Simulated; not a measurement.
Reactions of `N#[C][SnH3]`.

Gas-phase electronic energies from the program, PBE0-D4/def2-TZVP geometries. CCSD(T)/CBS adds triple-zeta CCSD(T) − MP2 to the extrapolated MP2 energy (def2 sets, frozen cores). This one scheme is used for every species, atoms too. No spin–orbit coupling; open shells (•) take unrestricted orbitals. Spin–orbit coupling would lower the free atoms: a little for C, F; strongly for Sn. Elements past krypton have def2 core potentials. For Sn outer-core shells are correlated without core-valence functions, so the limit isn't a true one: a few kJ/mol of doubt a bond, and 10 to 20 or more in all where bonds break to atoms. One conformer a species, not always the lowest.

(1) Order these by ΔE at CCSD(T)/CBS, lowest first. (Best estimate.)
A. `N#[C][SnH3]` + `CCO` → `CCOC#N` + `[SnH4]`
B. `N#[C][SnH3]` + F• → `N#[C][SnH2]`• + H–F
C. `N#[C][SnH3]` + `[SiH3]`• → `N#[C][SnH2]`• + SiH₄
D. `N#[C][SnH3]` + H₂O → `N#CO` + `[SnH4]`
E. `N#[C][SnH3]` + `CCO` → `CC[O][SnH3]` + `C#N`
F. `N#[C][SnH3]` + `C[SiH2]O` → `O[SiH2][CH2][SnH3]` + `C#N`
G. `N#[C][SnH3]` → C• + 3 H• + N• + Sn•
H. `N#[C][SnH3]` + `OC(F)(F)F` → `FC(F)(F)[O][SnH3]` + `C#N`

Largest T1 diagnostic: 0.018, for `N#[C][SnH2]`•.

## Answers

(1) B (-253.9 kJ/mol), C (-64.9 kJ/mol), H (-14.2 kJ/mol), E (+10.4 kJ/mol), F (+33.9 kJ/mol), A (+101.8 kJ/mol), D (+128.1 kJ/mol), G (+1960.3 kJ/mol).

Wall-clock times of runs on species here (2 to 12 atoms): PBE0-D4/def2-TZVP relaxation (16 runs), 0.76 to 73 s each; PBE0-D4/def2-TZVP vibrational analysis (15 runs), 0.8 s to 2.9 min each. They ran on 2 to 4 threads of various AMD EPYC, Arm Neoverse and Intel Xeon processors (where recorded). Some hosts were shared, and the program was a development build.
